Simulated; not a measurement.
Input (BHLYP/def2-TZVPD):

Input:
```yaml
crystal:
  periodic: [false, false, false]
  atoms:
    - {symbol: La, position_ang: [0.23714265, 0.15670116, 0.03991453]}
    - {symbol: F, position_ang: [-1.29457714, 0.64011785, -1.35774548]}
    - {symbol: F, position_ang: [-0.20732629, -1.63255851, 1.10495345]}
basis:
  gaussian:
    orbitals: def2-TZVPD
hamiltonian:
  xc: {name: BHLYP}
magnetization: {spin_polarized: true, initial_magnetization: 1}
output: {forces: true}
```

End of the output:

```
mean field: 0.49 GiB planned
mean field evaluation 1: about -6288.6762 eV, gradient 4.3e1 eV
mean field evaluation 2: about -6274.6943 eV, gradient 8.1e1 eV
mean field evaluation 4: about -6294.9096 eV, gradient 8.1e-1 eV
mean field evaluation 8: about -6294.9200 eV, gradient 6.2e-2 eV
mean field evaluation 16: about -6294.9783 eV, gradient 1.6e-3 eV
mean field evaluation 32: about -6294.9783 eV, gradient 2.2e-5 eV
mean field -6294.97831270 eV, -231.3361861023 hartree, gradient 2.2e-5 eV, S^2 0.750465; 4 other end points of the search recorded, 0 dependent functions left out
the calculation of the forces begins
reference -6294.97847511 eV, -231.3361920708 hartree; 15, 14 occupied and 108, 109 virtual orbitals, 892 factors
Total energy: -6294.97847511 eV, -231.3361920708 hartree
Atom 0 at     0.237143     0.156701     0.039915 Å, force    -0.152050    -0.100473    -0.025592 eV/Å
Atom 1 at    -1.294577     0.640118    -1.357745 Å, force     0.100549    -0.001025     0.068344 eV/Å
Atom 2 at    -0.207326    -1.632559     1.104953 Å, force     0.051501     0.101498    -0.042752 eV/Å
Dipole moment:     0.706554     0.466883     0.118923 e Å
```
